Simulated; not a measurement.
Species: Rn4+. Configuration: [Hg] 6p2. All-electron calculation, scalar-relativistic Kohn-Sham, PBE, spin-polarised, spherical densities, point nucleus; open shells are filled with parallel spins first (spin-orbit coupling, left out, can overturn this in heavy ions). Program: a radial shooting solver on a logarithmic mesh with Libxc functionals.

Radial electron density D(r) = 4 pi r^2 rho(r):

r (bohr)  D(r) (e/bohr)   spin D(r)
0.002362          47.25   -0.000121
0.003227          65.97  -0.0000605
0.004408          87.21    0.000211
0.006022          107.2     0.00102
0.008227          119.9     0.00308
0.01124           120.5     0.00763
0.01535           111.5      0.0162
0.02098           108.4      0.0287
0.02866           127.8      0.0392
0.03915           158.8      0.0332
0.05349           161.0     0.00577
0.07307           134.1    -0.00237
0.09983           139.6      0.0495
0.1364            155.8      0.0594
0.1863            111.7    -0.00336
0.2545            94.44      0.0970
0.3477            107.0      0.0867
0.4751            63.78      0.0231
0.649             34.10       0.331
0.8866            26.80      0.0645
1.211             14.04       0.178
1.655             5.894        1.25
2.261             2.242        1.17
3.088            0.4443       0.329
4.219           0.02968      0.0262
5.764         0.0004180    0.000401

D(r) has 4 maxima, at r = 0.00973, 0.0467, 0.129, 0.326 bohr, and minima at 0.0192, 0.0824, 0.233 bohr, inside which lie 1.86, 10.91, 30.16 electrons.

The run behind this needed 0.33 s of wall time on one thread (processor not recorded).
